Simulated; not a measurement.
Sg+, 105 electrons, occupied as [Rn] 5f14 6d3 7s2 (the NIST ground configuration).

All-electron calculation, scalar-relativistic Kohn-Sham, LDA (Slater exchange, VWN5 correlation), spin-polarised, spherical densities, point nucleus; open shells are filled with parallel spins first (spin-orbit coupling, left out, can overturn this in heavy ions); hard spherical wall at 12 bohr. Program: a radial shooting solver on a logarithmic mesh with Libxc functionals.

Energy parts (Ry):
| part | energy |
|---|---|
| total | -81029.1100 |
| kinetic | 103719.0168 |
| electron-nucleus | -212842.2662 |
| Hartree | 29285.9827 |
| exchange-correlation | -1191.8433 |

Orbitals (lengths in bohr, moments of r in powers of bohr; <r^-3> diverges for s and p1/2):
\begin{tabular}{lrrrrrr}
orbital & occ. & eigenvalue (Ry) & <r^4> & <r^-3> & <r^2> & <r> \\ \hline
1s down & 1 & -12231.78 & 8.676e-08 & - & 0.0001688 & 0.01082 \\
1s up & 1 & -12231.78 & 8.676e-08 & - & 0.0001688 & 0.01082 \\
2s up & 1 & -2425.256 & 0.00001098 & - & 0.002476 & 0.04542 \\
2s down & 1 & -2425.251 & 0.00001098 & - & 0.002476 & 0.04542 \\
2p up & 3 & -1881.718 & 0.00001217 & 89350 & 0.002456 & 0.04467 \\
2p down & 3 & -1881.714 & 0.00001217 & 89350 & 0.002456 & 0.04467 \\
3s up & 1 & -639.5537 & 0.0003890 & - & 0.01601 & 0.1181 \\
3s down & 1 & -639.5518 & 0.0003890 & - & 0.01601 & 0.1181 \\
3p up & 3 & -493.4994 & 0.0005387 & 22960 & 0.01855 & 0.1263 \\
3p down & 3 & -493.4975 & 0.0005387 & 22960 & 0.01855 & 0.1263 \\
3d up & 5 & -396.0079 & 0.0004274 & 2178 & 0.01570 & 0.1160 \\
3d down & 5 & -396.0048 & 0.0004274 & 2178 & 0.01570 & 0.1160 \\
4s up & 1 & -176.8671 & 0.007385 & - & 0.07199 & 0.2525 \\
4s down & 1 & -176.8633 & 0.007385 & - & 0.07199 & 0.2525 \\
4p up & 3 & -129.5834 & 0.01142 & 6494 & 0.08887 & 0.2798 \\
4p down & 3 & -129.5797 & 0.01142 & 6493 & 0.08886 & 0.2798 \\
4d up & 5 & -92.45857 & 0.01391 & 575.8 & 0.09581 & 0.2888 \\
4d down & 5 & -92.45429 & 0.01391 & 575.8 & 0.09581 & 0.2888 \\
4f up & 7 & -56.38081 & 0.01325 & 134.5 & 0.08826 & 0.2763 \\
4f down & 7 & -56.37684 & 0.01325 & 134.5 & 0.08826 & 0.2763 \\
5s up & 1 & -43.47233 & 0.1125 & - & 0.2844 & 0.5043 \\
5s down & 1 & -43.46408 & 0.1125 & - & 0.2844 & 0.5043 \\
5p up & 3 & -27.99339 & 0.2008 & 1776 & 0.3767 & 0.5793 \\
5p down & 3 & -27.98568 & 0.2007 & 1776 & 0.3767 & 0.5793 \\
5d up & 5 & -14.86374 & 0.3671 & 135.1 & 0.4969 & 0.6618 \\
5d down & 5 & -14.85485 & 0.3661 & 135.1 & 0.4965 & 0.6616 \\
6s up & 1 & -7.42399 & 2.396 & - & 1.297 & 1.078 \\
6s down & 1 & -7.37737 & 2.357 & - & 1.287 & 1.074 \\
6p up & 3 & -3.68274 & 6.601 & 294.8 & 2.106 & 1.369 \\
6p down & 3 & -3.59664 & 6.457 & 300.5 & 2.082 & 1.361 \\
5f up & 7 & -2.86934 & 1.473 & 19.72 & 0.8879 & 0.8646 \\
5f down & 7 & -2.84431 & 1.422 & 19.88 & 0.8764 & 0.8599 \\
7s up & 1 & -1.10692 & 105.1 & - & 8.429 & 2.744 \\
7s down & 1 & -1.01050 & 118.9 & - & 8.895 & 2.814 \\
6d up & 3 & -0.93455 & 49.14 & 10.40 & 5.317 & 2.139 \\
6d down & 0 & -0.82172 & 56.10 & 10.28 & 5.573 & 2.179 \\
7p up & 0 & -0.53363 & 419.8 & 29.63 & 16.74 & 3.859 \\
7p down & 0 & -0.48572 & 500.0 & 25.17 & 18.24 & 4.029 \\
7d up & 0 & -0.14044 & 2392 & 1.180 & 42.54 & 6.220 \\
7d down & 0 & -0.12879 & 2567 & 1.177 & 44.30 & 6.353 \\
6f up & 0 & -0.01349 & 2842 & 0.05092 & 46.63 & 6.547 \\
6f down & 0 & -0.00423 & 3079 & 0.03433 & 49.11 & 6.746 \\
\end{tabular}

The highest occupied level is 6d up at -12.715 eV. Summed over all electrons, <r^2> = 71.76 bohr^2, which gives a Langevin (diamagnetic) susceptibility term of -56.8 x 10^-6 cm^3/mol. The pressure on the wall is 0.0000135 GPa. The density falls to 0.001 e/bohr^3 at r = 4.43 bohr.

Cost: the calculation behind this took 0.57 s (wall time) on one thread (processor not recorded).
